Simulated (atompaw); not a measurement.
Building the PAW (atompaw) potential for Cm (PBE, scalar-relativistic).

Input for atompaw 4.2.0.5:

```
Cm 96
GGA-PBE scalarrelativistic loggrid 2001 logderivrange -6 5 276
7 7 6 5 0 0
7 0 1.5
7 1 0.5
6 2 1
5 3 7
0 0 0
c
c
c
c
c
v
v
c
c
c
c
v
v
c
c
c
v
c
v
3
3.00 2.90 2.90 1.80
n
n
y
3.6
n
y
0.85
n
modrrkj vanderbiltortho besselshape
4 -0.5 vpsmatchnc
2.50
3.00
2.40
2.60
3.00
3.00
1.70
1.70
PWSCFOUT
UPFDX 0.0125d0 UPFXMIN -7.d0 UPFZMESH 96.d0
END
```

Command:

```bash
atompaw < Cm.input > Cm.log
```

Output (summary file):

```
Completed calculations for Cm (AE)

 Exchange-correlation type: GGA, Perdew-Burke-Ernzerhof

 Radial integration grid is logarithmic
 r0 =   7.2470609E-05 h =   6.9571785E-03   n =      2001 rmax =   8.0000000E+01

 Scalar relativistic calculation

 AEatom converged in  35 iterations
   nz     =  96.00
   delta  =       9.843714082382E-14

 All Electron Orbital energies:
  n  l      occupancy      energy
  1  0      2.0000000E+00 -9.4803502E+03
  2  0      2.0000000E+00 -1.8022518E+03
  3  0      2.0000000E+00 -4.6149739E+02
  4  0      2.0000000E+00 -1.2076934E+02
  5  0      2.0000000E+00 -2.7571447E+01
  6  0      2.0000000E+00 -4.1798211E+00
  7  0      1.5000000E+00 -3.6993906E-01
  2  1      6.0000000E+00 -1.4718325E+03
  3  1      6.0000000E+00 -3.7079387E+02
  4  1      6.0000000E+00 -9.1222701E+01
  5  1      6.0000000E+00 -1.8249532E+01
  6  1      6.0000000E+00 -1.9668571E+00
  7  1      5.0000000E-01 -1.0885954E-01
  3  2      1.0000000E+01 -2.9772438E+02
  4  2      1.0000000E+01 -6.3431971E+01
  5  2      1.0000000E+01 -8.9557338E+00
  6  2      1.0000000E+00 -1.9282201E-01
  4  3      1.4000000E+01 -3.4626423E+01
  5  3      7.0000000E+00 -5.5895823E-01

 Total energy
   Total                    :   -62451.19890545026283

 ---
 Completed calculations for Cm (SC)

 Exchange-correlation type: GGA, Perdew-Burke-Ernzerhof

 Radial integration grid is logarithmic
 r0 =   7.2470609E-05 h =   6.9571785E-03   n =      2001 rmax =   8.0000000E+01

 Scalar relativistic calculation

 SCatom converged in   6 iterations
   nz     =  96.00
   delta  =       1.256508952282E-14

 Valence Electron Orbital energies:
  n  l      occupancy      energy
   6  0      2.0000000E+00 -4.1798211E+00
   7  0      1.5000000E+00 -3.6993907E-01
   6  1      6.0000000E+00 -1.9668571E+00
   7  1      5.0000000E-01 -1.0885954E-01
   6  2      1.0000000E+00 -1.9282201E-01
   5  3      7.0000000E+00 -5.5895823E-01

 Total energy
   Total                    :   -62451.19890546098759
   Valence                  :    -1180.99452189718818

 PAW parameters:
       lmax =            3
         rc =    3.0197452301138257
        irc =         1530
   rc_shape =    2.9165042513776771
    rc_vloc =    2.9165042513776771
    rc_core =    1.8045749833312286
   Vloc: VPS match (norm-conservation) with l= 4;e=  -5.0000E-01
   Projector type: modified RKKJ projectors + Vanderbilt ortho.
   Bessel compensation charge shape zeroed at   2.9165E+00

 Number of basis functions     8
 No.   n  nodes  l      Energy         Cp coeff         Occ
  1    6    5    0   -0.4179821E+01 -0.1616354E+01  0.2000000E+01
  2    7    6    0   -0.3699391E+00 -0.1215551E+02  0.1500000E+01
  3    6    4    1   -0.1966857E+01 -0.9066143E+01  0.6000000E+01
  4    7    5    1   -0.1088595E+00 -0.1559099E+03  0.5000000E+00
  5    6    3    2   -0.1928220E+00  0.7671036E+01  0.1000000E+01
  6  999    4    2    0.3600000E+01  0.4545268E+00  0.0000000E+00
  7    5    1    3   -0.5589582E+00  0.5950728E+02  0.7000000E+01
  8  999    2    3    0.8500000E+00  0.6938605E+00  0.0000000E+00

 Eigenvalues of overlap operator (in the basis of projectors):
    1        7.30083954E-02
    2        7.12641904E-01
    3        1.17049496E+00
    4        1.24610420E+00
    5        3.02082525E+01
    6        3.18452268E+01
    7        3.26903091E+02
    8        2.15957308E+04

 Orbital leakage outside PAW augmentation regions
   orb  is_core?  %out_of_sphere
   1 0    T           0.00
   2 0    T           0.00
   3 0    T          -0.00
   4 0    T           0.00
   5 0    T           0.00
   6 0    F           0.20
   7 0    F          70.23
   2 1    T           0.00
   3 1    T           0.00
   4 1    T          -0.00
   5 1    T           0.00
   6 1    F           2.46
   7 1    F          94.21
   3 2    T          -0.00
   4 2    T           0.00
   5 2    T           0.00
   6 2    F          43.66
   4 3    T           0.00
   5 3    F           1.44

 Summary of PAW energies
   Total valence energy     :  -1180.99452115584427
   Smooth energy            :     14.83740219306579
   One center               :  -1195.83192334891010
   Smooth kinetic           :     49.48857204808461
   Vloc energy              :    -26.03938129256012
   Smooth exch-corr         :    -15.25679272665712
   One-center xc            :  -1004.67095640566697
```

The run took about 11 s on one core of a shared server CPU.
